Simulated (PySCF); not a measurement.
Identify the unknown among the candidates.

All candidates are C6H9Br.

* UV, first state: lowest singlet excitation: 5.11 eV (243 nm, f = 0.153) [TDDFT B3LYP/def2-SVPD]
* UV, strongest line: among the 6 lowest singlet transitions: S4 at 5.55 eV (223 nm, f = 0.206) [TDDFT B3LYP/def2-SVPD]
* Rotational structure: rotational constants A, B, C: 3.563, 0.958, 0.816 GHz [PBE0-D3(BJ)/def2-SVP]
* Dipole: 1.88 D [B3LYP/def2-SVPD]
* Polarisability: 97.9 au [B3LYP/def2-SVPD]

Electronic properties: PySCF, gas phase, density fitting. Levels stand in brackets. One conformer (not necessarily the lowest) at the PBE0-D3(BJ)/def2-SVP geometry, without solvent, vibrations or thermal averaging. Relativistic effects, spin–orbit coupling among them, are left out although an element past zinc is present.

Question: Which candidate is it?
A. `BrC1=CCCCC1`
B. `Br[C@@H]1C[C@H]2C[C@@H]1C2`
C. `C=C(Br)C(=C)CC`
D. `Br[C@H]1[C@@H]2CC[C@H]1C2`

Answer: C. It is `C=C(Br)C(=C)CC`. Numbering: `[CH2:1]=[C:2]([Br:3])[C:4](=[CH2:5])[CH2:6][CH3:7]`. Its formula, C6H9Br, gives 2 degrees of unsaturation: 0 rings and 2 π bonds in the structure found. The optimised geometry has point group C1 and is an asymmetric top.

The others, at the same levels:
- `Br[C@@H]1C[C@H]2C[C@@H]1C2` fails: its computed lowest singlet excitation is 6.00 eV (207 nm, f = 0.002) (against 5.11 eV), strongest line among the 6 lowest singlet transitions is S3 at 7.04 eV (176 nm, f = 0.031) (against S4 at 5.55 eV) and static isotropic polarisability is 87.7 au (against 97.9 au).
- `Br[C@H]1[C@@H]2CC[C@H]1C2` fails: its computed lowest singlet excitation is 5.98 eV (207 nm, f = 0.001) (against 5.11 eV), strongest line among the 6 lowest singlet transitions is S3 at 7.01 eV (177 nm, f = 0.043) (against S4 at 5.55 eV) and static isotropic polarisability is 87.8 au (against 97.9 au).
- `BrC1=CCCCC1` fails: its computed lowest singlet excitation is 5.29 eV (234 nm, f = 0.000) (against 5.11 eV), strongest line among the 6 lowest singlet transitions is S2 at 5.96 eV (208 nm, f = 0.155) (against S4 at 5.55 eV) and static isotropic polarisability is 92.7 au (against 97.9 au).

Each candidate is one conformer, not necessarily the lowest. The conformers computed, where there is a choice (atom-mapped SMILES and torsion angles):
- `[CH2:1]=[C:2]([Br:3])[C:4](=[CH2:5])[CH2:6][CH3:7]`: C1–C2–C4–C5 174°, C2–C4–C6–C7 -76°

The conformers of `Br[C@@H]1C[C@H]2C[C@@H]1C2`, `Br[C@H]1[C@@H]2CC[C@H]1C2` and `BrC1=CCCCC1` aren't listed.

Wall-clock times with 16 atoms in the input: TDDFT B3LYP/def2-SVPD (4 runs), 41 s to 2 min each; PBE0-D3(BJ)/def2-SVP geometry optimisation, 2.7 min. They ran on one thread of AMD EPYC 9B14 or Intel Xeon Platinum 8259CL (where recorded). Each time covers all that its run computed. Some hosts were shared, so the times are rough.
